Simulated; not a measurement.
A nudged elastic band was laid between two geometries of BClF2 + H2 (6 atoms, charge 0, multiplicity 1).

These are results of RKS PBE-D4/def2-SVP, not measurements.

```
movable images  : 7
climbing image  : yes
spring          : 5.0 eV/Å²
optimiser       : quadratic models (default)
start path      : through a guess of the saddle point
force threshold : 0.05 eV/Å
iteration limit : 60
end points      : relaxed
```

First end point:

```xyz
6
Properties=species:S:1:pos:R:3
B -0.012 0.470 0.152
Cl -0.026 0.920 1.849
F 1.133 0.337 -0.497
F -1.148 0.274 -0.498
H 0.100 -2.481 0.505
H 0.071 -2.190 1.215
```

Last end point:

```xyz
6
Properties=species:S:1:pos:R:3
B 0.022 -0.327 -0.532
Cl 0.008 -0.094 2.491
F 1.133 0.378 -0.697
F -1.142 0.288 -0.696
H 0.069 -1.524 -0.342
H 0.028 -1.392 2.502
```

What changes between the two ends?

Bonds broken: B1–Cl2, H5–H6. Bonds formed: B1–H5, Cl2–H6. BClF2 + H2 becomes BF2H + ClH.

Give the energies along the band, and the barrier.

The run converged. The highest image is number 4 of 0 to 8, 31.3 kcal/mol above the first end and 16.8 kcal/mol above the last; the last end lies 14.5 kcal/mol above the first. A vibrational analysis at the climbing image gives one clearly imaginary mode, 799i cm⁻¹: a first-order saddle point. The orbitals stay closed-shell, which can raise the energy where a bond breaks towards radicals; this wasn't checked here.

```json
{"image": "0", "path coordinate (Å)": "0.00", "energy (kcal/mol)": "0.0", "B1–Cl2 (Å)": "1.76", "H5–H6 (Å)": "0.77", "B1–H5 (Å)": "2.97"}
{"image": "1", "path coordinate (Å)": "0.48", "energy (kcal/mol)": "0.7", "B1–Cl2 (Å)": "1.76", "H5–H6 (Å)": "0.77", "B1–H5 (Å)": "2.54"}
{"image": "2", "path coordinate (Å)": "0.97", "energy (kcal/mol)": "4.3", "B1–Cl2 (Å)": "1.77", "H5–H6 (Å)": "0.77", "B1–H5 (Å)": "2.11"}
{"image": "3", "path coordinate (Å)": "1.45", "energy (kcal/mol)": "16.3", "B1–Cl2 (Å)": "1.86", "H5–H6 (Å)": "0.82", "B1–H5 (Å)": "1.66"}
{"image": "4", "path coordinate (Å)": "1.93", "energy (kcal/mol)": "31.3", "B1–Cl2 (Å)": "2.12", "H5–H6 (Å)": "1.08", "B1–H5 (Å)": "1.34"}
{"image": "5", "path coordinate (Å)": "2.38", "energy (kcal/mol)": "21.9", "B1–Cl2 (Å)": "2.50", "H5–H6 (Å)": "1.47", "B1–H5 (Å)": "1.24"}
{"image": "6", "path coordinate (Å)": "2.82", "energy (kcal/mol)": "16.3", "B1–Cl2 (Å)": "2.88", "H5–H6 (Å)": "1.86", "B1–H5 (Å)": "1.22"}
{"image": "7", "path coordinate (Å)": "3.26", "energy (kcal/mol)": "15.0", "B1–Cl2 (Å)": "3.01", "H5–H6 (Å)": "2.32", "B1–H5 (Å)": "1.21"}
{"image": "8", "path coordinate (Å)": "3.71", "energy (kcal/mol)": "14.5", "B1–Cl2 (Å)": "3.03", "H5–H6 (Å)": "2.85", "B1–H5 (Å)": "1.21"}
```

What is the geometry of the highest image?


```xyz
6
Properties=species:S:1:pos:R:3
B 0.015 -0.287 0.040
Cl 0.004 0.150 2.115
F 1.168 0.141 -0.479
F -1.158 0.079 -0.479
H 0.050 -1.602 0.275
H 0.038 -1.151 1.254
```

What are the harmonic wavenumbers there?

799i, 237, 291, 502, 707, 828, 1046, 1055, 1341, 1414, 1611, 2089 cm⁻¹.

Time of the run: 7.2 min on 1 thread of Arm Neoverse V1, with other jobs on the host, peak memory 0.11 GiB.
